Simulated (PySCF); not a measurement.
A series of related molecules.

All values: PBE0/pcSseg-1 (PySCF) at GFN2-xTB geometries, gas phase, one conformer each.

Task: Rank by HOMO–LUMO gap, lowest first.
A. `C[SiH2]NC(=O)[SiH2]N`
B. `C=CNC(=O)[SiH2]N`
C. `CCNC([SiH2]NC)=O`

Result: B (5.93 eV), C (6.56 eV), A (6.95 eV).

Task: Rank by the highest Hirshfeld charge on any atom, lowest value first.
A. `N([SiH2]C)C(=O)[SiH2]N`
B. `CCNC(=O)[SiH2]N`
C. `CCNC(=O)[Si@H](N)OC`

Result: B (+0.369 e), A (+0.380 e), C (+0.427 e).

All values together:

```csv
SMILES,change,formula,μ (D),HOMO (eV),LUMO (eV),lowest IAO charge (e),highest IAO charge (e),lowest Hirshfeld charge (e),highest Hirshfeld charge (e)
CCNC(=O)[SiH2]N,parent,C3H10N2OSi,4.19,-6.69,-0.04,-0.847 (N),+0.848 (Si),-0.314 (N),+0.369 (Si)
C=CNC(=O)[SiH2]N,C-C bond made double,C3H8N2OSi,4.12,-6.66,-0.73,-0.847 (N),+0.851 (Si),-0.311 (N),+0.374 (Si)
CCNC(=O)[SiH2]NC,H on N replaced by CH3,C4H12N2OSi,4.24,-6.64,-0.08,-0.681 (N),+0.834 (Si),-0.295 (O),+0.363 (Si)
CCNC(=O)[Si@H](N)OC,H on Si replaced by OCH3,C4H12N2O2Si,3.48,-6.59,0.28,-0.855 (N),+1.191 (Si),-0.321 (N),+0.427 (Si)
C[SiH2]NC(=O)[SiH2]N,C replaced by Si,C2H10N2OSi2,2.12,-7.22,-0.26,-0.845 (N),+0.887 (Si),-0.317 (N),+0.380 (Si)
```

Conformers: `[CH3:1][CH2:2][NH:3][C:4](=[O:5])[SiH2:6][NH2:7]` with C1–C2–N3–C4 -118°, C2–N3–C4–O5 -2°, N3–C4–Si6–N7 -28°, C4–Si6–N7–H -57° and 169°; `[CH2:1]=[CH:2][NH:3][C:4](=[O:5])[SiH2:6][NH2:7]` with C1–C2–N3–C4 180°, C2–N3–C4–O5 0°, N3–C4–Si6–N7 -27°, C4–Si6–N7–H -57° and 169°; `[CH3:1][CH2:2][NH:3][C:4](=[O:5])[SiH2:6][NH:7][CH3:8]` with C1–C2–N3–C4 112°, C2–N3–C4–O5 4°, N3–C4–Si6–N7 35°, C4–Si6–N7–C8 56°; `[CH3:1][CH2:2][NH:3][C:4](=[O:5])[Si@H:6]([NH2:7])[O:8][CH3:9]` with C1–C2–N3–C4 -118°, C2–N3–C4–O5 -1°, N3–C4–Si6–N7 120°, C4–Si6–N7–H 39° and 175°, C4–Si6–O8–C9 175°; `[CH3:1][SiH2:2][NH:3][C:4](=[O:5])[SiH2:6][NH2:7]` with C1–Si2–N3–C4 68°, Si2–N3–C4–O5 -1°, N3–C4–Si6–N7 -165°, C4–Si6–N7–H -20° and -167°.

Task: Give the shifts from the parent, `CCNC(=O)[SiH2]N`.

Result: 
```csv
SMILES,change in μ (D),change in HOMO (eV),change in LUMO (eV)
C=CNC(=O)[SiH2]N,-0.07,+0.03,-0.69
CCNC(=O)[SiH2]NC,+0.05,+0.05,-0.04
CCNC(=O)[Si@H](N)OC,-0.71,+0.10,+0.32
C[SiH2]NC(=O)[SiH2]N,-2.07,-0.53,-0.22
```

Time and hardware: 5 timed runs behind this (PBE0/pcSseg-1 NMR shielding; inputs of 15 to 21 atoms) took 44 s to 2.2 min of wall time each (median 59 s), on one thread of Arm Neoverse N1 or Intel Xeon at 2.5 GHz. The hosts were shared with other jobs.
